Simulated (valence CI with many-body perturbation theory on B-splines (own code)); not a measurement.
Fl63+: calculated level list

Method: relativistic CI+MBPT: five valence electrons over a frozen Dirac-Fock core [Kr] 4d10, radial functions for each j: 7 s, 7 p, 7 d, 7 f, 4 g, 2 h, with the one-electron correlation potential Σ1 (screened to all orders), the two-electron term Σ2, the three-electron term Σ3, Breit, model QED; selected single and double excitations, second order for the rest, scaled by the run's own slope (own B-spline code, finite nucleus).

The last digits are not significant, and no measured levels were compared; by estimate large intervals hold to a few tenths of a per cent, small ones and those within an open d or f shell to about a per cent. Among the levels kept, up to 960 cm⁻¹ of a level comes from second order outside the variational space, and about a tenth of that is noise between levels of different J, which matters for small intervals. Only levels of the ground parity were solved; by the run's estimate the other parity begins above the list, which can be wrong where configurations are misplaced. The start configuration was taken from a lighter ion of the sequence.

Levels 91 to 135 of 191, with energies above the lowest level, (4f5/2^5) J=5/2. "Leading %" is the weight of the configuration and term that name the level; weights of strongly mixed levels are sums over their largest components and can fall short. In the jj column 3d3/2^4 stands for four electrons in 3d with j = 3/2. Lifetimes count E1, E2, E3, M1 and M2 decay at the calculated energies, and are blank where another channel may lead or the interval is too uncertain; long ones can be off by a factor of two.

| No. | Configuration | Term | J | E (cm⁻¹) | Leading % | Second component | Lifetime | Leading jj |
| --- | --- | --- | --- | --- | --- | --- | --- | --- |
| 91 | 4f⁵ | ²D° | 5/2 | 1187900 | 21 | 21 % 4f⁵ ²F° | 454 ns | 4f5/2^2 4f7/2^3 (80 %) |
| 92 | 4f⁵ | ⁴H° | 7/2 | 1198000 | 29 | 23 % 4f⁵ ⁴F° | 436 ns | 4f5/2^2 4f7/2^3 (96 %) |
| 93 | 4f⁵ | ²O° | 23/2 | 1198000 | 100 |  | 3.08 μs | 4f5/2^2 4f7/2^3 (100 %) |
| 94 | 4f⁵ | ²H° | 11/2 | 1202700 | 38 | 26 % 4f⁵ ⁴I° | 723 ns | 4f5/2^2 4f7/2^3 (98 %) |
| 95 | 4f⁵ | ⁶P° | 3/2 | 1204300 | 32 | 24 % 4f⁵ ²D° | 424 ns | 4f5/2^2 4f7/2^3 (98 %) |
| 96 | 4f⁵ | ⁴F° | 5/2 | 1206400 | 23 | 22 % 4f⁵ ⁴G° | 504 ns | 4f5/2^2 4f7/2^3 (97 %) |
| 97 | 4f⁵ | ²L° | 15/2 | 1206800 | 40 | 38 % 4f⁵ ⁴I° | 689 ns | 4f5/2^2 4f7/2^3 (99 %) |
| 98 | 4f⁵ | ⁴F° | 9/2 | 1214400 | 32 | 27 % 4f⁵ ²H° | 755 ns | 4f5/2^2 4f7/2^3 (96 %) |
| 99 | 4f⁵ | ⁴I° | 13/2 | 1221900 | 51 | 23 % 4f⁵ ²I° | 990 ns | 4f5/2^2 4f7/2^3 (98 %) |
| 100 | 4f⁵ | ²F° | 7/2 | 1226800 | 37 | 21 % 4f⁵ ⁴G° | 850 ns | 4f5/2^2 4f7/2^3 (97 %) |
| 101 | 4f⁵ | ⁴F° | 5/2 | 1233200 | 20 | 19 % 4f⁵ ⁴G° | 512 ns | 4f5/2^2 4f7/2^3 (94 %) |
| 102 | 4f⁵ | ²L° | 17/2 | 1236500 | 83 | 6 % 4f⁵ ⁴L° |  | 4f5/2^2 4f7/2^3 (98 %) |
| 103 | 4f⁵ | ⁴I° | 9/2 | 1237300 | 32 | 16 % 4f⁵ ⁴G° | 535 ns | 4f5/2^2 4f7/2^3 (94 %) |
| 104 | 4f⁵ | ²G° | 7/2 | 1238400 | 44 | 21 % 4f⁵ ⁴F° | 1.07 μs | 4f5/2^2 4f7/2^3 (96 %) |
| 105 | 4f⁵ | ²H° | 11/2 | 1240300 | 30 | 21 % 4f⁵ ²I° | 643 ns | 4f5/2^2 4f7/2^3 (96 %) |
| 106 | 4f⁵ | ⁴F° | 3/2 | 1241200 | 32 | 29 % 4f⁵ ²P° | 732 ns | 4f5/2^2 4f7/2^3 (98 %) |
| 107 | 4f⁵ | ⁴H° | 13/2 | 1242900 | 44 | 24 % 4f⁵ ⁴K° | 862 ns | 4f5/2^2 4f7/2^3 (98 %) |
| 108 | 4f⁵ | ²I° | 11/2 | 1245300 | 46 | 18 % 4f⁵ ²H° | 952 ns | 4f5/2^2 4f7/2^3 (98 %) |
| 109 | 4f⁵ | ²K° | 15/2 | 1257700 | 50 | 30 % 4f⁵ ⁴K° | 947 ns | 4f5/2^2 4f7/2^3 (97 %) |
| 110 | 4f⁵ | ⁴G° | 9/2 | 1263800 | 30 | 20 % 4f⁵ ²H° | 736 ns | 4f5/2^2 4f7/2^3 (95 %) |
| 111 | 4f⁵ | ⁴G° | 7/2 | 1272400 | 32 | 29 % 4f⁵ ⁴D° | 509 ns | 4f5/2^2 4f7/2^3 (97 %) |
| 112 | 4f⁵ | ²F° | 5/2 | 1280200 | 53 | 26 % 4f⁵ ²D° | 1.57 μs | 4f5/2^2 4f7/2^3 (94 %) |
| 113 | 4f⁵ | ²I° | 13/2 | 1282800 | 28 | 25 % 4f⁵ ²K° | 596 ns | 4f5/2^2 4f7/2^3 (98 %) |
| 114 | 4f⁵ | ²I° | 11/2 | 1287800 | 40 | 24 % 4f⁵ ⁴H° | 890 ns | 4f5/2^2 4f7/2^3 (96 %) |
| 115 | 4f⁵ | ²M° | 17/2 | 1288200 | 50 | 45 % 4f⁵ ⁴K° | 1.08 μs | 4f5/2^2 4f7/2^3 (98 %) |
| 116 | 4f⁵ | ⁴H° | 7/2 | 1288200 | 26 | 18 % 4f⁵ ⁶P° | 482 ns | 4f5/2^2 4f7/2^3 (95 %) |
| 117 | 4f⁵ | ²H° | 9/2 | 1290600 | 53 | 17 % 4f⁵ ⁴G° | 1.13 μs | 4f5/2^2 4f7/2^3 (96 %) |
| 118 | 4f⁵ | ²K° | 13/2 | 1299200 | 38 | 36 % 4f⁵ ²I° | 1.22 μs | 4f5/2^2 4f7/2^3 (98 %) |
| 119 | 4f⁵ | ²P° | 1/2 | 1306200 | 57 | 28 % 4f⁵ ⁴P° | 884 ns | 4f5/2^2 4f7/2^3 (99 %) |
| 120 | 4f⁵ | ²M° | 19/2 | 1306600 | 93 | 5 % 4f⁵ ²N° |  | 4f5/2^2 4f7/2^3 (99 %) |
| 121 | 4f⁵ | ²F° | 5/2 | 1310600 | 45 | 12 % 4f⁵ ⁴G° | 640 ns | 4f5/2^2 4f7/2^3 (90 %) |
| 122 | 4f⁵ | ²K° | 15/2 | 1314500 | 72 | 22 % 4f⁵ ⁴K° | 1.60 μs | 4f5/2^2 4f7/2^3 (97 %) |
| 123 | 4f⁵ | ⁴H° | 11/2 | 1328000 | 36 | 33 % 4f⁵ ²H° | 1.02 μs | 4f5/2^2 4f7/2^3 (98 %) |
| 124 | 4f⁵ | ⁴F° | 3/2 | 1330300 | 50 | 30 % 4f⁵ ⁴D° | 443 ns | 4f5/2^2 4f7/2^3 (99 %) |
| 125 | 4f⁵ | ⁴F° | 9/2 | 1330700 | 35 | 30 % 4f⁵ ⁴H° | 584 ns | 4f5/2^2 4f7/2^3 (98 %) |
| 126 | 4f⁵ | ²H° | 9/2 | 1338600 | 36 | 24 % 4f⁵ ²G° | 854 ns | 4f5/2^2 4f7/2^3 (93 %) |
| 127 | 4f⁵ | ²P° | 1/2 | 1347700 | 46 | 38 % 4f⁵ ⁴D° | 578 ns | 4f5/2^2 4f7/2^3 (94 %) |
| 128 | 4f⁵ | ²D° | 3/2 | 1351900 | 56 | 17 % 4f⁵ ⁴D° | 763 ns | 4f5/2^2 4f7/2^3 (91 %) |
| 129 | 4f⁵ | ²G° | 7/2 | 1357500 | 41 | 40 % 4f⁵ ²F° | 1.13 μs | 4f5/2^2 4f7/2^3 (94 %) |
| 130 | 4f⁵ | ⁴I° | 11/2 | 1362200 | 51 | 24 % 4f⁵ ²H° | 604 ns | 4f5/2^2 4f7/2^3 (98 %) |
| 131 | 4f⁵ | ⁴D° | 5/2 | 1366600 | 32 | 22 % 4f⁵ ⁴F° | 444 ns | 4f5/2^2 4f7/2^3 (93 %) |
| 132 | 4f⁵ | ²I° | 13/2 | 1369000 | 46 | 43 % 4f⁵ ²K° | 1.66 μs | 4f5/2^2 4f7/2^3 (98 %) |
| 133 | 4f⁵ | ⁴I° | 15/2 | 1370200 | 48 | 45 % 4f⁵ ²L° | 667 ns | 4f5/2^2 4f7/2^3 (97 %) |
| 134 | 4f⁵ | ²G° | 7/2 | 1383600 | 41 | 20 % 4f⁵ ⁴F° | 804 ns | 4f5/2^2 4f7/2^3 (98 %) |
| 135 | 4f⁵ | ²H° | 9/2 | 1389000 | 42 | 22 % 4f⁵ ⁴F° | 733 ns | 4f5/2^2 4f7/2^3 (98 %) |

Where two levels of one J and parity lie close, their mixing, g and order are uncertain.

The run behind this took 4.3 min on one thread of Intel Xeon at 2.3 GHz. The host was shared with other jobs, which can slow a run.
